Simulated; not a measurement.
Gas-phase reaction R1 → P1, each structure at its B3LYP-D3(BJ)/def2-TZVP stationary point, reached from a drawn start; harmonic modes at that level show minima.
R1, ClGeH7OSi (SMILES Cl.[SiH3][O][GeH3]) (charge 0, multiplicity 1):
```xyz
11

Si     1.630    -0.170    -0.221
O      0.039     0.067     0.157
Ge    -1.484    -0.265    -0.756
H      1.985     0.594    -1.441
H      2.428     0.301     0.928
H      1.888    -1.608    -0.471
H     -1.527    -1.774    -1.036
H     -2.601     0.199     0.179
H     -1.419     0.548    -2.058
Cl    -0.637     1.313     2.934
H     -0.304     0.794     1.784
```
P1, ClGeH7OSi (SMILES O[SiH3].[Cl][GeH3]) (charge 0, multiplicity 1, Z-matrix in Å and degrees):
```
O
H 1 0.9652
Si 1 1.6510 2 117.56
H 3 1.4769 1 106.03 2 179.91
H 3 1.4834 4 109.90 1 -121.11
H 3 1.4848 4 109.50 5 -118.56
Cl 2 2.4132 1 145.37 3 -90.33
Ge 7 2.1957 2 84.03 1 -17.93
H 8 1.5286 7 106.51 2 -58.14
H 8 1.5290 9 113.21 7 -116.64
H 8 1.5329 9 112.46 10 -128.61
```

P less R. No zero-point or thermal terms; no spin–orbit coupling. One arrangement of each flexible species, with no search for the lowest. No counterpoise correction.

Correlated levels freeze the cores. In cc and def2 sets filled d and f shells under p-block atoms count as core.

Codes used: the program with Gaussian orbitals. No computed number here is a measurement.

Task: One of these levels gives -6.32 kcal/mol for the reaction energy. Which?
(A) SCS-MP2/def2-SVPD
(B) HF/def2-TZVPPD
(C) B2PLYP/def2-TZVPPD

Result: C, B2PLYP/def2-TZVPPD. The others give -8.18 (HF/def2-TZVPPD), -4.00 (SCS-MP2/def2-SVPD)
